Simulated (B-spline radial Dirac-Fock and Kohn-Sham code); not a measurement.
## Subshell photoionisation cross sections of Cf⁴⁺ against photon energy

System: the Cf⁴⁺ ion, configuration 1s2 2s2 2p6 3s2 3p6 3d10 4s2 4p6 4d10 4f14 5s2 5p6 5d10 5f8 6s2 6p6.

Level of theory: independent-particle photoionisation in a Dirac-Hartree-Slater potential with a Latter tail, all multipoles, thresholds from Dirac-Fock ΔSCF; a radial finite-basis atomic code. Values are in kb; a dash marks an energy below the computed threshold.

| hν (eV) | 3p1/2 | 5s | 5p3/2 | 6p1/2 | 6p3/2 |
| --- | --- | --- | --- | --- | --- |
| 111 | – | – | – | 391 | 284 |
| 150 | – | – | – | 160 | 160 |
| 647 | – | 30.5 | 116 | 5.32 | 22.9 |
| 709 | – | 27.7 | 104 | 4.70 | 20.2 |
| 711 | – | 27.6 | 104 | 4.68 | 20.2 |
| 1620 | – | 9.85 | 33.2 | 1.81 | 6.02 |
| 1660 | – | 9.51 | 31.9 | 1.76 | 5.79 |
| 2140 | – | 6.62 | 21.3 | 1.30 | 3.84 |
| 3320 | – | 3.35 | 10.1 | 0.721 | 1.79 |
| 3950 | – | 2.52 | 7.36 | 0.562 | 1.30 |
| 4000 | – | 2.47 | 7.20 | 0.552 | 1.27 |
| 5670 | – | 1.39 | 3.72 | 0.324 | 0.656 |
| 6830 | 13.7 | 1.01 | 2.57 | 0.239 | 0.453 |
| 7330 | 12.7 | 0.896 | 2.23 | 0.212 | 0.392 |
| 15500 | 3.88 | 0.229 | 0.427 | 0.0521 | 0.0749 |
| 20000 | 2.34 | 0.140 | 0.231 | 0.0306 | 0.0405 |
| 26200 | 1.31 | 0.0816 | 0.117 | 0.0170 | 0.0205 |
| 28300 | 1.10 | 0.0698 | 0.0959 | 0.0143 | 0.0168 |
| 62500 | 0.163 | 0.0129 | 0.0110 | 0.00212 | 0.00193 |

At 62500 eV the multipoles beyond E1 give 13.7 % of 3p1/2, 2.6 % of 5s, 19.0 % of 5p3/2, 13.7 % of 6p1/2, 19.0 % of 6p3/2.

Run: 11 s of CPU time on 1 thread of Neoverse-N1 (shared host), peak memory 0.53 GiB.
